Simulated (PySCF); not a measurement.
Two species compared at the same levels of theory.

First species: SiH3(NHtBu), C4H13NSi.
InChI=1S/C4H13NSi/c1-4(2,3)5-6/h5H,1-3,6H3

Second species: 2-chloropyrimidine, C4H3ClN2.
InChI=1S/C4H3ClN2/c5-4-6-2-1-3-7-4/h1-3H

Levels: wB97X-D/def2-SVPD for HOMO energy, LUMO energy, HOMO–LUMO gap and static isotropic polarisability; TDDFT wB97X-D/def2-SVPD for lowest singlet excitation; TDA wB97X-D/def2-SVPD for lowest triplet excitation (Tamm–Dancoff). Geometries: PBE0-D3(BJ)/def2-SVP. Each structure is a single optimised conformer of the isolated species, non-relativistic unless stated. Electronic properties by PySCF.

Values for the first species:

- HOMO energy: -8.50 eV
- LUMO energy: 2.00 eV
- HOMO–LUMO gap: 10.50 eV
- Lowest singlet excitation: 6.11 eV
- Lowest triplet excitation (Tamm–Dancoff): 5.90 eV
- Static isotropic polarisability: 85.6 au

(1) Estimate the same properties for the second species, and the change in each.

Answers

(1) 
```json
{"property": "HOMO energy", "first": "-8.50 eV", "second": "-9.78 eV", "second less first": "-1.28 eV"}
{"property": "LUMO energy", "first": "2.00 eV", "second": "0.02 eV", "second less first": "-1.98 eV"}
{"property": "HOMO–LUMO gap", "first": "10.50 eV", "second": "9.80 eV", "second less first": "-0.70 eV"}
{"property": "lowest singlet excitation", "first": "6.11 eV", "second": "4.54 eV", "second less first": "-1.57 eV"}
{"property": "lowest triplet excitation (Tamm–Dancoff)", "first": "5.90 eV", "second": "4.05 eV", "second less first": "-1.85 eV"}
{"property": "static isotropic polarisability", "first": "85.6 au", "second": "71.4 au", "second less first": "-14.2 au"}
```

On the first: No computed singlet falls in the visible range (750 to 380 nm, 1.65 to 3.26 eV); S1 lies 2.85 eV above its blue end. The 10 singlets span 6.11 to 8.78 eV, and their oscillator strengths add up to 0.13.

On the second: S1 lies 5.26 eV below the HOMO–LUMO gap; its leading configuration is HOMO→LUMO, weight 0.97. The polarisability is 10.58 Å³ as a volume (1 au = 0.148185 Å³), or 1.23 au for each of the 58 electrons.

Cost: two timed runs behind this (TDDFT wB97X-D/def2-SVPD; inputs of 10 to 19 atoms) took 53 s of wall time each, on one thread of Arm Neoverse V1 (where recorded). Some hosts were shared with other jobs, which can slow a run.
